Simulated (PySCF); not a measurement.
A structure optimised at PBE0-D3(BJ)/def2-SVP, used in a PySCF frequency run:

```xyz
11

Sb    -1.1111     0.4386     0.0000
C     -1.5985    -0.9643     1.5864
H     -1.2285    -0.5734     2.5441
H     -2.6925    -1.0728     1.6376
H     -1.1444    -1.9458     1.3926
C     -1.5985    -0.9643    -1.5864
H     -1.2285    -0.5734    -2.5441
H     -1.1444    -1.9458    -1.3926
H     -2.6925    -1.0728    -1.6376
Te     1.6154    -0.0988     0.0000
H      1.9780     1.5258     0.0000
```
Charge 0, spin multiplicity 1.

**Question.** Write its SMILES, formula and point group.

**Answer.** [CH3][Sb]([CH3])[TeH], C2H7SbTe, Cs

**Question.** What are its rotational constants (standard atomic weights)?

**Answer.** 3.5935, 0.80696, 0.77598 GHz
